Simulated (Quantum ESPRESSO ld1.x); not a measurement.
Species: At. Configuration: [Hg] 6p4.5 7s0.5 (fractional occupations, a model configuration). All-electron calculation, scalar-relativistic Kohn-Sham, LDA (Slater exchange, Perdew-Wang correlation), spin-polarised, spherical densities, point nucleus; open shells are filled with parallel spins first. Program: ld1.x of Quantum ESPRESSO 7.5.

X-ray form factor f0, the Fourier transform of the density (f0(0) = 85):

| sin(theta)/lambda (1/angstrom) | f0 (electrons) |
|---|---|
| 0.05 | 83.477 |
| 0.1 | 80.026 |
| 0.15 | 75.857 |
| 0.2 | 71.585 |
| 0.25 | 67.520 |
| 0.3 | 63.739 |
| 0.4 | 56.945 |
| 0.5 | 51.035 |
| 0.6 | 45.957 |
| 0.8 | 37.927 |
| 1 | 31.810 |
| 1.25 | 25.769 |
| 1.5 | 21.203 |
| 2 | 15.843 |

Timing: the run behind this needed 1 s of wall time on one thread (processor not recorded).
